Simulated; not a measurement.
Calculated with an electronic-structure code (gas phase, PBE0-D4/def2-TZVP geometries, no zero-point term in ΔE). CBS: MP2 limit from def2 TZ/QZ plus the TZ coupled-cluster correction, frozen cores. This one scheme is used for every species. Functionals use def2-TZVPP. Each species was taken in one conformer, which may not be the lowest.

`O[Si](O)(F)N[SiH2]Cl` + `C=N` → `C=N[SiH2]Cl` + `N[Si](O)(O)F`  (ligand exchange at the Si–N bond)

```csv
level,ΔE (kJ/mol),difference from CCSD(T)/CBS
PBE0-D4,17.6,-1.8
ωB97X-V,18.8,-0.6
ωB97M-V,19.0,-0.4
PBE,11.5,-7.9
PBE0,13.8,-5.6
HF/def2-TZVPP,16.4,-3.0
SCS-MP2/def2-TZVPP,19.3,-0.1
CCSD(T)/def2-TZVPP,21.7,2.3
HF/def2-QZVPP,16.4,-3.0
CCSD/CBS(def2),19.3,-0.1
CCSD(T)/CBS,19.4,0
```

Largest T1 diagnostic among the species: 0.012.

The D4 term adds +6.0 kJ/mol with B3LYP and +3.8 kJ/mol with PBE0; it sums over pairs of atoms, weighted by their polarisabilities, and B3LYP, whose exchange is more repulsive, gets the larger term.

B3LYP here is the variant with VWN-RPA as its local correlation; programs differ in this.

CCSD(T)/CBS has its own doubt, a few kJ/mol and more with outer-core shells, so smaller differences from it don't rank the levels.

Wall times of runs on species here: PBE0-D4/def2-TZVP vibrational analysis (3 runs), 11 s to 2 min each. They ran on 2 to 4 threads of Arm Neoverse V1 or Intel Xeon 6975P-C (where recorded). Some shared hosts; development build.
